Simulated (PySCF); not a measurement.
PySCF input (TPSSh/def2-TZVPD):

```python
from pyscf import gto, scf, dft

mol = gto.M(
    atom='''
    C    -2.18694854    0.00139280   -0.09965905
    C    -1.01554517    0.13472505    0.50215939
    C     0.18687601   -0.72080933    0.19186800
    C     1.35066914    0.07601671   -0.19353405
    N     2.25909468    0.71584597   -0.48834425
    H    -3.02917926    0.62671952    0.16475412
    H    -2.34798942   -0.73536315   -0.87815952
    H    -0.87406910    0.88651888    1.27090471
    H    -0.03978057   -1.42309583   -0.61290193
    H     0.46704678   -1.31365270    1.06880666
    ''',
    basis='def2-tzvpd',
    charge=0,
    spin=0,
    verbose=4,
)

mf = dft.RKS(mol, xc='tpssh').density_fit(auxbasis='def2-universal-jkfit')
mf.grids.level = 3
mf.conv_tol = 1e-9
mf.max_cycle = 100
mf.max_memory = 1500
mf.kernel()
if not mf.converged:
    mf = mf.newton()
    mf.kernel(mf.make_rdm1())
mf.analyze()
```

Output:

```
PySCF version 2.14.0

[INPUT] verbose = 4
[INPUT] num. atoms = 10
[INPUT] num. electrons = 36
[INPUT] charge = 0
[INPUT] spin (= nelec alpha-beta = 2S) = 0
[INPUT] symmetry False subgroup None
[INPUT] Mole.unit = angstrom
[INPUT] Symbol           X                Y                Z      unit          X                Y                Z       unit  Magmom
[INPUT]  1 C     -2.186948540000   0.001392800000  -0.099659050000 AA   -4.132733789117   0.002632010546  -0.188328310334 Bohr   0.0
[INPUT]  2 C     -1.015545170000   0.134725050000   0.502159390000 AA   -1.919102238425   0.254593446618   0.948943717979 Bohr   0.0
[INPUT]  3 C      0.186876010000  -0.720809330000   0.191868000000 AA    0.353144478151  -1.362132221731   0.362577972068 Bohr   0.0
[INPUT]  4 C      1.350669140000   0.076016710000  -0.193534050000 AA    2.552394759502   0.143650762790  -0.365726350278 Bohr   0.0
[INPUT]  5 N      2.259094680000   0.715845970000  -0.488344250000 AA    4.269070234662   1.352752830674  -0.922836887006 Bohr   0.0
[INPUT]  6 H     -3.029179260000   0.626719520000   0.164754120000 AA   -5.724319183613   1.184328249719   0.311340164694 Bohr   0.0
[INPUT]  7 H     -2.347989420000  -0.735363150000  -0.878159520000 AA   -4.437056947176  -1.389634955597  -1.659480986480 Bohr   0.0
[INPUT]  8 H     -0.874069100000   0.886518880000   1.270904710000 AA   -1.651751212945   1.675277887456   2.401661832320 Bohr   0.0
[INPUT]  9 H     -0.039780570000  -1.423095830000  -0.612901930000 AA   -0.075174382379  -2.689261367711  -1.158216788917 Bohr   0.0
[INPUT] 10 H      0.467046780000  -1.313652700000   1.068806660000 AA    0.882590501560  -2.482443825795   2.019751867511 Bohr   0.0

nuclear repulsion = 140.329317589193
number of shells = 90
number of NR pGTOs = 315
number of NR cGTOs = 230
basis = def2-tzvpd
ecp = {}

******** <class 'pyscf.df.df_jk.DFRKS'> ********
method = DFRKS
initial guess = minao
damping factor = 0
level_shift factor = 0
DIIS = <class 'pyscf.scf.diis.CDIIS'>
diis_start_cycle = 1
diis_space = 8
diis_damp = 0
SCF conv_tol = 1e-09
SCF conv_tol_grad = None
SCF max_cycles = 100
direct_scf = False
XC library pyscf.dft.libxc version 7.1.2
    S. Lehtola, C. Steigemann, M. J. T. Oliveira, and M. A. L. Marques,  SoftwareX 7, 1–5 (2018)
XC functionals = tpssh
    V. N. Staroverov, G. E. Scuseria, J. Tao, and J. P. Perdew,  J. Chem. Phys. 119, 12129 (2003)
radial grids:
    Treutler-Ahlrichs [JCP 102, 346 (1995); DOI:10.1063/1.469408] (M4) radial grids

becke partition: Becke, JCP 88, 2547 (1988); DOI:10.1063/1.454033
pruning grids: <function nwchem_prune>
grids dens level: 3
symmetrized grids: False
atomic radii adjust function: <function treutler_atomic_radii_adjust>
small_rho_cutoff = 0
Set gradient conv threshold to 3.16228e-05
Initial guess from minao.
tot grids = 119416
******** <class 'pyscf.df.df.DF'> ********
auxbasis = def2-universal-jkfit
init E= -210.635241339668
[...]
cycle= 10 E= -210.233793050569  delta_E= -6.2e-10  |g|= 1.28e-05  |ddm|= 8.36e-05
  HOMO = -0.279937485838751  LUMO = -0.0344289665952483  gap/eV = 6.68063
Extra cycle  E= -210.23379305047  delta_E= 9.91e-11  |g|= 2.49e-05  |ddm|= 4.04e-05
converged SCF energy = -210.23379305047
**** SCF Summaries ****
Total Energy =                        -210.233793050469814
Nuclear Repulsion Energy =             140.329317589192925
One-electron Energy =                 -559.526925767249736
Two-electron Energy =                  208.963815127586997
Two-electron Coulomb Energy =          239.413665055712670
DFT Exchange-Correlation Energy =      -30.449849928125673
HOMO-LUMO gap [eV] =                     6.680627088333546
**** MO energy ****
MO #1   energy= -14.2462367896725  occ= 2
MO #2   energy= -10.1750192536882  occ= 2
MO #3   energy= -10.1485595723674  occ= 2
MO #4   energy= -10.1449310681211  occ= 2
MO #5   energy= -10.1297650930193  occ= 2
MO #6   energy= -0.888681484238987 occ= 2
MO #7   energy= -0.81220016359417  occ= 2
MO #8   energy= -0.724896140040926 occ= 2
MO #9   energy= -0.577882495369984 occ= 2
MO #10  energy= -0.515876333111962 occ= 2
MO #11  energy= -0.479654108779029 occ= 2
MO #12  energy= -0.451544960252633 occ= 2
MO #13  energy= -0.415147003089338 occ= 2
MO #14  energy= -0.372150285880947 occ= 2
MO #15  energy= -0.346754804136735 occ= 2
MO #16  energy= -0.321671542113956 occ= 2
MO #17  energy= -0.318665315355347 occ= 2
MO #18  energy= -0.279937485838751 occ= 2
MO #19  energy= -0.0344289665952483 occ= 0
MO #20  energy= -0.00348451608034314 occ= 0
MO #21  energy= 0.0113259517239658 occ= 0
MO #22  energy= 0.020399608313747  occ= 0
MO #23  energy= 0.0224280678614658 occ= 0
MO #24  energy= 0.0253163978443512 occ= 0
MO #25  energy= 0.0533016272838673 occ= 0
MO #26  energy= 0.0794314513523006 occ= 0
MO #27  energy= 0.0869844933420796 occ= 0
MO #28  energy= 0.0906437021613037 occ= 0
MO #29  energy= 0.105515551217078  occ= 0
MO #30  energy= 0.119554485027264  occ= 0
MO #31  energy= 0.12425863956579   occ= 0
MO #32  energy= 0.127412093570531  occ= 0
MO #33  energy= 0.156928458621237  occ= 0
MO #34  energy= 0.161050847397592  occ= 0
MO #35  energy= 0.174923088373986  occ= 0
MO #36  energy= 0.178828285350734  occ= 0
MO #37  energy= 0.183737759879972  occ= 0
MO #38  energy= 0.192405429164687  occ= 0
MO #39  energy= 0.20792396366927   occ= 0
MO #40  energy= 0.219565178489354  occ= 0
MO #41  energy= 0.224783564191446  occ= 0
MO #42  energy= 0.230689632543478  occ= 0
MO #43  energy= 0.234770536648414  occ= 0
MO #44  energy= 0.240987850336464  occ= 0
MO #45  energy= 0.253775852108058  occ= 0
MO #46  energy= 0.261945727718692  occ= 0
MO #47  energy= 0.271341580541559  occ= 0
MO #48  energy= 0.274492848774624  occ= 0
MO #49  energy= 0.286121629279267  occ= 0
MO #50  energy= 0.294041572191362  occ= 0
MO #51  energy= 0.305622858092742  occ= 0
MO #52  energy= 0.309213803378133  occ= 0
MO #53  energy= 0.326505171566845  occ= 0
MO #54  energy= 0.334208544947401  occ= 0
MO #55  energy= 0.347284151067946  occ= 0
MO #56  energy= 0.352558942314647  occ= 0
MO #57  energy= 0.358349992609735  occ= 0
MO #58  energy= 0.36645239389444   occ= 0
MO #59  energy= 0.388151768500536  occ= 0
MO #60  energy= 0.39403266458039   occ= 0
MO #61  energy= 0.396645719174816  occ= 0
MO #62  energy= 0.40276884844162   occ= 0
MO #63  energy= 0.419424048909255  occ= 0
MO #64  energy= 0.423717182714997  occ= 0
MO #65  energy= 0.431440902541685  occ= 0
MO #66  energy= 0.451762630315675  occ= 0
MO #67  energy= 0.458743968026219  occ= 0
MO #68  energy= 0.467095304242219  occ= 0
MO #69  energy= 0.485948289408436  occ= 0
MO #70  energy= 0.487558796297064  occ= 0
MO #71  energy= 0.498083280987267  occ= 0
MO #72  energy= 0.506529105185882  occ= 0
MO #73  energy= 0.51401649560422   occ= 0
MO #74  energy= 0.532132158743285  occ= 0
MO #75  energy= 0.543865710212373  occ= 0
MO #76  energy= 0.555411962473216  occ= 0
MO #77  energy= 0.562664335658887  occ= 0
MO #78  energy= 0.571380556198807  occ= 0
MO #79  energy= 0.584140872611349  occ= 0
MO #80  energy= 0.599741461012605  occ= 0
MO #81  energy= 0.612751329766716  occ= 0
MO #82  energy= 0.624571558014812  occ= 0
MO #83  energy= 0.641805865528332  occ= 0
MO #84  energy= 0.644041537551665  occ= 0
MO #85  energy= 0.65393635395314   occ= 0
MO #86  energy= 0.66312511168375   occ= 0
MO #87  energy= 0.667602287916596  occ= 0
MO #88  energy= 0.680704184185302  occ= 0
MO #89  energy= 0.694708271258666  occ= 0
MO #90  energy= 0.698409147549503  occ= 0
MO #91  energy= 0.712488106633156  occ= 0
MO #92  energy= 0.727035767719429  occ= 0
MO #93  energy= 0.746874074517998  occ= 0
MO #94  energy= 0.753580285446474  occ= 0
MO #95  energy= 0.759971186946765  occ= 0
MO #96  energy= 0.788200547751855  occ= 0
MO #97  energy= 0.815455116378923  occ= 0
MO #98  energy= 0.827982789500057  occ= 0
MO #99  energy= 0.861181352701129  occ= 0
MO #100 energy= 0.889871409915472  occ= 0
MO #101 energy= 0.901574833647243  occ= 0
MO #102 energy= 0.916394074364682  occ= 0
MO #103 energy= 0.933361795281962  occ= 0
MO #104 energy= 0.947874260670625  occ= 0
MO #105 energy= 0.976929867905338  occ= 0
MO #106 energy= 1.01199433114316   occ= 0
MO #107 energy= 1.05415276412088   occ= 0
[...]
```
